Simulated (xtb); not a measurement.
B(Cl)2(Et) (C2H5BCl2), SMILES CCB(Cl)Cl. All values are semi-empirical tight-binding results from xtb (GFN2-xTB unless named), good for trends rather than for accurate numbers. Geometry: GFN2-xTB. One conformer was computed; it need not be the lowest.

Computed properties:
- orbital gap = 4.37 eV
- dipole moment = 1.85 D
- zero-point energy = 44.1 kcal/mol
- G − E(el) at 298.15 K (modified RRHO) = 24.4 kcal/mol
- static polarisability (D4 model) = 64.0 bohr³
- solvation energy, GFN2-xTB/ALPB(water) = -1.9 kcal/mol
- solvation energy, GFN2-xTB/ALPB(hexane) = -4.9 kcal/mol
